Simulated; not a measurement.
Cs3+, configuration [Kr] 4d9.75 5s2 5p4.25 (fractional occupations, a model configuration). All-electron calculation, Dirac Kohn-Sham, HCTH/407, spin-unpolarised, spherical densities, finite nucleus; open shells fill j = l - 1/2 first; Fermi nuclear charge, rms radius 4.8041 fm. Program: a radial shooting solver on a logarithmic mesh with Libxc functionals.

Radial electron density D(r) = 4 pi r^2 rho(r):

```
   r/bohr * D(r) (the largest magnitude, 93.4, reaches the edge; | marks zero)
 0.001045 |*
 0.001207 | *
 0.001383 | *
 0.001597 |  *
  0.00183 |   *
 0.002113 |    *
 0.002421 |     *
 0.002796 |      *
 0.003204 |        *
   0.0037 |          *
 0.004239 |            *
 0.004895 |               *
 0.005608 |                  *
 0.006477 |                     *
 0.007421 |                         *
  0.00857 |                             *
 0.009818 |                                *
  0.01134 |                                    *
  0.01299 |                                       *
    0.015 |                                         *
  0.01719 |                                          *
  0.01969 |                                          *
  0.02274 |                                         *
  0.02606 |                                       *
  0.03009 |                                      *
  0.03448 |                                     *
  0.03982 |                                     *
  0.04562 |                                       *
  0.05268 |                                           *
  0.06036 |                                                *
   0.0697 |                                                    *
  0.07986 |                                                      *
  0.09223 |                                                    *
   0.1057 |                                                *
    0.122 |                                           *
   0.1398 |                                       *
   0.1615 |                                       *
    0.185 |                                          *
   0.2136 |                                             *
   0.2448 |                                             *
   0.2827 |                                        *
   0.3238 |                               *
    0.371 |                      *
   0.4285 |                *
   0.4909 |               *
   0.5669 |                *
   0.6495 |                 *
   0.7501 |                *
   0.8594 |            *
   0.9925 |        *
    1.137 |     *
    1.313 |    *
    1.505 |   *
    1.738 |  *
    1.991 | *
    2.299 |*
    2.634 |*
    3.042 *
    3.485 *
    4.025 *
    4.611 *
    5.325 *
    6.101 *
```

D(r) has 4 maxima, at r = 0.0183, 0.0805, 0.230, 0.650 bohr, and minima at 0.0356, 0.151, 0.475 bohr, inside which lie 2.02, 11.20, 28.95 electrons.

Run time: the run behind this took 0.15 s on one thread (processor not recorded).
